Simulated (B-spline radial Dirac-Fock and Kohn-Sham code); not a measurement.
## Core and valence levels of Pa⁷⁰⁺

System: protactinium as Pa⁷⁰⁺, configuration [Ar] 3d3; nuclear rms radius 5.6995 fm (A = 231).

Calculated with a radial B-spline solver, using Dirac-Fock ΔSCF + Breit + QED. The model has no electron correlation. Energies are counted from the vacuum level.

All terms are in eV, carry their sign (relaxation lowers the binding energy) and add up to the binding energy; ⟨r⟩ is the mean radius of the orbital in the initial state.

```
  subshell  −ε (Koopmans)  relaxation    Gaunt  retardation  self-energy  vacuum polarisation  binding energy  ⟨r⟩ (bohr)
    K (1s)       119000.6      -45.71  -512.44        49.39      -327.04                80.36        118245.2       0.014
   L1 (2s)        26700.8      -12.42   -62.41         4.68       -53.95                12.72         26589.4       0.057
L2 (2p1/2)        25949.0      -16.25  -101.69         8.70        -4.75                 1.46         25836.5       0.046
L3 (2p3/2)        22271.7      -12.42   -63.88        14.61        -5.25                -0.34         22204.4       0.056
   M1 (3s)        10251.7       -1.72   -15.12         1.45       -14.09                 3.28         10225.5       0.143
M2 (3p1/2)         9937.6       -2.21   -24.41         2.25        -1.79                 0.45          9911.9       0.134
M3 (3p3/2)         8987.9       -1.61   -15.65         4.04        -1.74                -0.09          8972.9       0.149
 M4,5 (3d)         8486.1       -2.21    -8.82         1.63         0.30                -0.10          8476.9       0.132
```

For the deepest level, K (1s), the Breit terms make up -0.392 % of the binding energy, QED -0.209 % and orbital relaxation -0.039 %.

Spin-orbit splittings: 2p 3632.1 eV, 3p 939.0 eV.

Going to the tabulated ground configuration of the next ion removes an electron from M4,5 (3d), computed at 8476.9 eV. NIST lists 8590 ± 60 eV as the ionisation energy of this species (theoretical), +113.06 eV from the computed value. Where a p, d or f shell is open in either ion the computed value averages over both j values and all terms, while the table refers to the lowest levels; that difference holds spin-orbit splitting (largest in heavy or highly charged ions), term energies where several electrons share open shells, and correlation, and it can reach 10 % or more.
